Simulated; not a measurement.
One change: `[SiH3][CH]([SiH3])[GaH2]` becomes `C#CC([SiH3])[SiH3]`.

PBE0-D4/def2-TZVP geometries, multiplicity 1.

Scalar relativity is left out up to krypton.

```tsv
property	`[SiH3][CH]([SiH3])[GaH2]`
HOMO–LUMO gap (ωB97M-V/def2-TZVPP) / eV	10.06
size of the dipole moment (B3LYP/def2-TZVPP) / D	0.77
LUMO energy (PBE0/def2-TZVPP) / eV	-1.74
HOMO–LUMO gap (B3LYP/def2-TZVPP) / eV	5.79
LUMO energy (B3LYP/def2-TZVPP) / eV	-2.00
HOMO–LUMO gap (PBE0/def2-TZVPP) / eV	6.25
```

(1) What does the change do to each property? (Estimate.)

Results:

(1) The calculation gave: 
| property | `C#CC([SiH3])[SiH3]` | shift |
| --- | --- | --- |
| HOMO–LUMO gap (ωB97M-V/def2-TZVPP) / eV | 11.28 | 1.22 |
| size of the dipole moment (B3LYP/def2-TZVPP) / D | 0.52 | -0.25 |
| LUMO energy (PBE0/def2-TZVPP) / eV | 0.11 | 1.85 |
| HOMO–LUMO gap (B3LYP/def2-TZVPP) / eV | 7.11 | 1.32 |
| LUMO energy (B3LYP/def2-TZVPP) / eV | -0.10 | 1.90 |
| HOMO–LUMO gap (PBE0/def2-TZVPP) / eV | 7.53 | 1.28 |

With PBE0 the HOMO rises by 0.56 eV and the LUMO rises by 1.85 eV, so the gap widens by about 1.29 eV. PBE moves the HOMO by 0.55 eV and ωB97M-V by 0.52 eV. Dipoles are sizes alone; their direction can turn.

Positive LUMOs are unbound, so they and the gaps depend on the basis.

B3LYP here is the variant with VWN-RPA as its local correlation; programs differ in this.

Wall-clock times of runs on species here (13 atoms): PBE0-D4/def2-TZVPP single point (2 runs), 4.1 to 5.5 s each; B97M-V/def2-TZVPP single point, 14 s; PBE0-D4/def2-TZVP relaxation (2 runs), 24 s to 2.4 min each; PBE0-D4/def2-TZVP vibrational analysis, 3.9 min. They ran on 4 threads of Arm Neoverse V1 or Arm Neoverse V2. The hosts were shared, so the times are rough. The program was a development build.
